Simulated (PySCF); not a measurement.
Ga2(mu-H)2(F)4 (F4Ga2H2), SMILES [F][GaH][F].[F][GaH][F] (of the two monomers; the molecule is their bridged dimer), neutral, multiplicity 1. Atoms are numbered in the order given.

```xyz
8

Ga    -0.4224     1.4242     0.0000
Ga     0.4224    -1.4242     0.0000
H      1.8942    -1.8621     0.0000
F      1.0245     2.4051     0.0000
F      0.0000     0.0000     1.2339
H     -1.8942     1.8621     0.0000
F      0.0000     0.0000    -1.2339
F     -1.0245    -2.4051     0.0000
```

Geometry: TPSSh-D3(BJ)/def2-SVP. The isomer is the one that the SMILES or the coordinates give; other isomers of the formula were not compared.

These are PySCF with PBE0/def2-TZVP values and carry that method's errors.

ESP charges are fitted to the potential on shells at 1.4 to 2.0 van der Waals radii. Atomic charges (e):

| atom | ESP fit | meta-Löwdin | Löwdin | Mulliken |
|---|---|---|---|---|
| Ga1 | 0.86 | 1.01 | 0.17 | 0.75 |
| Ga2 | 0.86 | 1.01 | 0.17 | 0.75 |
| H3 | -0.13 | -0.05 | -0.07 | -0.02 |
| F4 | -0.41 | -0.50 | -0.12 | -0.38 |
| F5 | -0.32 | -0.46 | 0.02 | -0.35 |
| H6 | -0.13 | -0.05 | -0.07 | -0.02 |
| F7 | -0.32 | -0.46 | 0.02 | -0.35 |
| F8 | -0.41 | -0.50 | -0.12 | -0.38 |
